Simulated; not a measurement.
Results of a calculation; reference values are marked as such.
All-electron atom: Cn I in [Rn] 5f14 6d10 7s2 (a chosen configuration; the ground configuration is not known). Level of theory: scalar-relativistic Kohn-Sham, r2SCAN, spin-polarised, spherical densities, finite nucleus; meta-GGA in the generalised Kohn-Sham scheme; Fermi nuclear charge, rms radius 6.07 fm (estimated from 0.836 A^(1/3) + 0.57 fm) (a radial shooting solver on a logarithmic mesh with Libxc functionals).

Normalised radial functions P(r) = r R(r), r in bohr:

r              6p       7s
0.001814   0.0149   0.0651
0.002478   0.0236   0.0690
0.003359   0.0365   0.0690
0.004588   0.0564   0.0626
0.006268   0.0849   0.0468
0.008564   0.1235   0.0194
0.0117     0.1699  -0.0192
0.01586    0.2139  -0.0614
0.02166    0.2359  -0.0935
0.02959    0.1993  -0.0895
0.04043    0.0705  -0.0294
0.05523   -0.1371   0.0714
0.07546   -0.3052   0.1354
0.1023    -0.2414   0.0687
0.1397     0.1162  -0.1093
0.1909     0.4281  -0.1753
0.2607     0.1869   0.0363
0.3562    -0.4461   0.2516
0.4866    -0.5423   0.0609
0.6595     0.2152  -0.3129
0.901      1.0023  -0.2890
1.231      1.0397   0.2038
1.682      0.5825   0.6544
2.297      0.1942   0.7250
3.139      0.0374   0.5026
4.254      0.0038   0.2377
5.811      0.0001   0.0708
7.939      0.0000   0.0123

6p: eigenvalue -62.590 eV, 4 radial nodes at r = 0.0453, 0.128, 0.287, 0.615 bohr, <r> = 1.17 bohr, 90 % of the charge inside 1.67 bohr. 7s: eigenvalue -9.613 eV, 6 radial nodes at r = 0.0101, 0.0446, 0.116, 0.251, 0.510, 1.10 bohr, <r> = 2.44 bohr, 90 % of the charge inside 3.58 bohr.

Cost: the calculation behind this took 0.36 s (wall time) on one thread (processor not recorded).
